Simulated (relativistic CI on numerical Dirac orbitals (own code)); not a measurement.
# Line list: Electric-dipole lines, Db70+

Calculated at this level of theory: Dirac-Coulomb-Breit CI, separate exchange-only KLI orbitals for each configuration, a model potential for QED, unscaled Slater integrals (own radial code, finite nucleus).

Configuration list (outside the closed core [Ar] 3d10): 4s2 4p5, 4s2 4p4 4d, 4s 4p6, 4s2 4p4 4f, 4s 4p5 4d, 4s 4p5 4f, 4s2 4p3 4d 4f, 4s 4p4 4d2, 4p6 4d, 4p6 4f, 4s 4p4 4f2, 4s2 4p4 5s, 4p5 4d 4f, 4s2 4p3 4f 5s, 4s2 4p4 5p, 4s 4p4 4d 5s, 4p6 5s, 4s2 4p4 5d, 4s 4p5 5s, 4s2 4p4 5f, 4s2 4p4 5g, 4s 4p5 5p, 4p5 4f 5s, 4s 4p5 5d, 4s2 4p4 6s, 4s 4p5 5f, 4s2 4p4 6p, 4s2 4p3 4d2, 4s2 4p2 4d3, 4s2 4p2 4d2 4f, 4s 4p3 4d3, 4s 4p3 4d2 4f, 4s2 4p2 4d2 5s, 4p5 4d2, 4p4 4d3, 4p4 4d2 4f, 4p4 4d2 5s, 4p5 4d 5s, 4p4 4d 4f 5s, 4p4 4d 5s2, 4s2 4p3 5s2, 4s2 4p2 4d 5s2, 4s2 4p2 4f 5s2, 4s 4p3 4d 5s2, 4s 4p3 4f 5s2. Double excitations out of closed p, d and f shells are left out; levels of such configurations are missing from the list, as are those of other unlisted configurations, and high levels can miss mixing partners. These lack a partner that the ground configuration has and come out too high: 4s2 4p4 5p, 4s2 4p4 5d, 4s 4p5 5s, 4s2 4p4 5f, 4s2 4p4 5g.

| λ vac (Å) | Lower | Upper | A (s⁻¹) | gf | Branching (%) |
| --- | --- | --- | --- | --- | --- |
| 13.021 | 4s2 4p4 4d 2D_3/2 [2] | 4s2 4p3 4d2 4P°_1/2 [176] | 3.44e+13 | 1.75e+00 | 83.9 |
| 13.040 | 4s2 4p4 4d 4D_5/2 [3] | 4s2 4p3 4d2 4D°_3/2 [179] | 2.80e+13 | 2.85e+00 | 70.5 |
| 13.050 | 4s2 4p4 4d 2D_3/2 [6] | 4s2 4p3 4d2 2D°_3/2 [185] | 3.41e+13 | 3.48e+00 | 92.5 |
| 13.052 | 4s2 4p4 4d 2F_7/2 [5] | 4s2 4p3 4d2 2D°_5/2 [180] | 2.99e+13 | 4.57e+00 | 73.6 |
| 13.078 | 4s2 4p4 4d 4F_9/2 [8] | 4s2 4p3 4d2 4D°_7/2 [235] | 3.08e+13 | 6.31e+00 | 98.7 |
| 13.088 | 4s2 4p4 4d 2F_7/2 [5] | 4s2 4p3 4d2 2F°_7/2 [178] | 3.15e+13 | 6.47e+00 | 84.7 |
| 13.116 | 4s2 4p4 4d 2F_7/2 [7] | 4s2 4p3 4d2 4P°_5/2 [232] | 3.02e+13 | 4.67e+00 | 97.4 |
| 13.121 | 4s2 4p4 4d 4D_5/2 [3] | 4s2 4p3 4d2 2D°_5/2 [175] | 1.41e+13 | 2.18e+00 | 65.4 |
| 13.126 | 4s2 4p4 4d 2D_5/2 [10] | 4s2 4p3 4d2 2P°_3/2 [246] | 2.32e+13 | 2.39e+00 | 96.6 |
| 13.148 | 4s2 4p4 4d 4F_9/2 [8] | 4s2 4p3 4d2 2G°_9/2 [230] | 1.39e+13 | 3.59e+00 | 78.1 |
| 13.174 | 4s2 4p4 4d 2D_5/2 [10] | 4s2 4p3 4d2 2F°_5/2 [244] | 2.89e+13 | 4.50e+00 | 91.1 |
| 13.174 | 4s2 4p4 4d 2D_5/2 [10] | 4s2 4p3 4d2 2F°_7/2 [243] | 2.35e+13 | 4.90e+00 | 97.3 |
| 13.183 | 4s2 4p5 2P°_3/2 [1] | 4s2 4p4 4d 2P_1/2 [63] | 3.65e+13 | 1.90e+00 | 100.0 |
| 13.199 | 4s2 4p4 4d 4F_9/2 [8] | 4s2 4p3 4d2 4G°_11/2 [229] | 2.16e+13 | 6.77e+00 | 100.0 |
| 13.201 | 4s2 4p4 4d 2F_7/2 [7] | 4s2 4p3 4d2 4F°_7/2 [228] | 1.78e+13 | 3.72e+00 | 92.5 |
| 13.208 | 4s2 4p4 4d 2F_7/2 [7] | 4s2 4p3 4d2 2G°_9/2 [227] | 1.58e+13 | 4.14e+00 | 76.3 |
| 13.215 | 4s2 4p5 2P°_3/2 [1] | 4s2 4p4 4d 2P_3/2 [62] | 2.21e+13 | 2.31e+00 | 99.9 |
| 13.241 | 4s2 4p5 2P°_3/2 [1] | 4s2 4p4 4d 2D_5/2 [61] | 2.24e+13 | 3.54e+00 | 100.0 |
| 13.336 | 4s2 4p3 4d2 2G°_7/2 [16] | 4s2 4p2 4d3 2G_7/2 [348] | 2.19e+13 | 4.66e+00 | 93.1 |
| 13.617 | 4s2 4p4 4d 4D_5/2 [3] | 4s2 4p3 4d2 4H°_7/2 [167] | 6.59e+12 | 1.47e+00 | 86.4 |
| 14.455 | 4s2 4p3 4d2 2G°_7/2 [16] | 4s 4p4 4d2 2G_7/2 [288] | 1.40e+13 | 3.51e+00 | 64.7 |
| 27.177 | 4s2 4p4 4d 2F_7/2 [5] | 4s2 4p4 4f 2G°_9/2 [38] | 4.55e+12 | 5.04e+00 | 99.9 |
| 27.238 | 4s2 4p3 4d2 2G°_7/2 [16] | 4s2 4p3 4d 4f 2H_9/2 [82] | 3.85e+12 | 4.29e+00 | 98.6 |
| 27.638 | 4s2 4p4 4d 2D_3/2 [6] | 4s2 4p4 4f 2F°_5/2 [39] | 2.66e+12 | 1.83e+00 | 92.3 |
| 27.647 | 4s2 4p4 4d 4D_5/2 [3] | 4s2 4p4 4f 4F°_7/2 [37] | 2.79e+12 | 2.56e+00 | 93.1 |
| 29.129 | 4s2 4p5 2P°_3/2 [1] | 4s2 4p4 4d 2D_5/2 [12] | 3.43e+12 | 2.62e+00 | 100.0 |
| 29.370 | 4s2 4p4 4d 4F_9/2 [8] | 4s2 4p3 4d2 4F°_9/2 [49] | 1.67e+12 | 2.16e+00 | 55.6 |
| 29.516 | 4s2 4p5 2P°_3/2 [1] | 4s2 4p4 4d 2P_3/2 [11] | 2.37e+12 | 1.24e+00 | 100.0 |
| 29.978 | 4s2 4p4 4d 2D_5/2 [12] | 4s2 4p3 4d2 2F°_7/2 [54] | 4.20e+12 | 4.53e+00 | 79.4 |
| 30.267 | 4s2 4p4 4d 4F_9/2 [8] | 4s2 4p3 4d2 4G°_11/2 [46] | 1.51e+12 | 2.49e+00 | 100.0 |

Terms are leading LS components. Brackets give the number of a level in order of energy, since labels repeat. The list gives strong lines, with weight on those to low levels, without lines whose two gauges differ by over a factor of 2.5, among the lowest 400 of 9441 levels, so that lines to higher ones, which can be the strongest, are missing. Levels whose partners in the same complex of configurations lie outside the list can be far off, and so can their lines. Rates are taken at the computed energies, electric ones in the length gauge.

At this charge energies of transitions that change n are usually good to better than 1 %, and those within a shell (Δn = 0) to a few per cent.

LS names give the leading component of a level, which can be under half, so a name can repeat, a term be missing and a line seem to break the LS rules.

Timing: the run behind this took 29 s (wall time) on one thread of Arm Neoverse N1. The host was shared with other jobs.
